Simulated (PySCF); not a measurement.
## Static response to an electric field

Species: PhSiCl2SBu, C₁₀H₁₄Cl₂SSi.
Numbering: `[CH3:1][CH2:2][CH2:3][CH2:4][S:5][Si:6]([Cl:7])([Cl:8])[c:9]1[cH:10][cH:11][cH:12][cH:13][cH:14]1` (hydrogens: H15, H16, H17 on C1; H18, H19 on C2; H20, H21 on C3; H22, H23 on C4; H24 on C10; H25 on C11; H26 on C12; H27 on C13; H28 on C14)

Cartesian coordinates in Å at the PBE0-D3(BJ)/def2-SVP level; atoms count from 1:
```
atom  x, y, z in Å
C1     5.094    1.020    0.035
C2     4.184   -0.198    0.062
C3     2.779    0.122    0.558
C4     1.879   -1.101    0.567
S5     0.213   -0.798    1.269
Si6   -0.846    0.026   -0.365
Cl7   -0.483   -1.112   -2.057
Cl8   -0.252    1.948   -0.861
C9    -2.648    0.023    0.073
C10   -3.243   -1.181    0.484
C11   -4.593   -1.219    0.822
C12   -5.363   -0.057    0.754
C13   -4.781    1.143    0.348
C14   -3.430    1.184    0.010
H15    5.197    1.464    1.038
H16    6.103    0.764   -0.322
H17    4.693    1.802   -0.630
H18    4.629   -0.979    0.704
H19    4.122   -0.638   -0.949
H20    2.330    0.905   -0.075
H21    2.826    0.545    1.576
H22    2.298   -1.894    1.206
H23    1.758   -1.527   -0.441
H24   -2.645   -2.095    0.545
H25   -5.048   -2.160    1.142
H26   -6.422   -0.088    1.019
H27   -5.383    2.053    0.295
H28   -2.977    2.126   -0.307
```

Level: CAM-B3LYP/def2-SVPD (PySCF), static field, nuclei fixed, core orbitals frozen in the response. The polarisability tensor in these axes (au):

```
x   246.12  -1.53 -11.50
y    -1.53 175.76  -8.33
z   -11.50  -8.33 148.79
```

Task: Give the principal values, the mean and the anisotropy Δα = √{½[(α1 − α2)² + (α2 − α3)² + (α1 − α3)²]}.

Result: Principal values 145.12, 178.08 and 247.47 au; mean 190.22 au = 28.19 Å³ = 31.36 × 10⁻⁴⁰ C²·m²/J; Δα = 90.49 au (48 % of the mean).

Task: What is the dipole moment, and where does it point?

Result: (-0.34, -0.54, 0.93) D, 1.13 D in size, pointing from the negative to the positive side. Measured along this direction, the outermost atoms are H17 at the negative end and H25 at the positive end.

Task: In a dilute gas of rigid molecules at 500 K, how does the orientational term μ²/3kT compare with the electronic polarisability?

Result: In Gaussian units μ²/3kT = 6.13 Å³ against 28.19 Å³, a ratio of 0.22; the Debye molar polarisation (4π/3)N_A(α + μ²/3kT) is 86.6 cm³/mol, leaving out the vibrational part.

Task: Find the Langevin capture rate constant for O2+ (31.990 u) meeting this molecule (263.996 u), k = 2.342 × 10⁻⁹ cm³/s × √(α in Å³ / reduced mass in u).

Result: The reduced mass is 28.53 u, so k = 2.33 × 10⁻⁹ cm³/s. The formula leaves out the permanent dipole, which adds to the capture rate.

Task: Give the eigenvalues of the traceless quadrupole moment Θ = ½Σq(3rr − r²1), origin at the centre of nuclear charge.

Result: -16.47, -3.81, 20.27 D·Å. The values depend on the origin, since the dipole doesn't vanish. The electronic extent ⟨r²⟩ about the same centre is 5562 bohr², a root-mean-square distance of 3.36 Å for the 138 electrons.

Task: What depolarisation ratio follows for Rayleigh scattering of linearly polarised light, taking the static tensor?

Result: ρ = 3Δα²/(45ᾱ² + 4Δα²) = 24564.0/(1628332 + 32752.0) = 0.0148.

Geometry: PBE0-D3(BJ)/def2-SVP, one conformer, isolated molecule.

Run time: the TDDFT CAM-B3LYP/def2-SVPD run behind this (28 atoms in its input) took 3.8 min on 2 threads of Intel Xeon Platinum 8488C, with a peak memory of 3.5 GiB. The host was shared, so the time is rough.
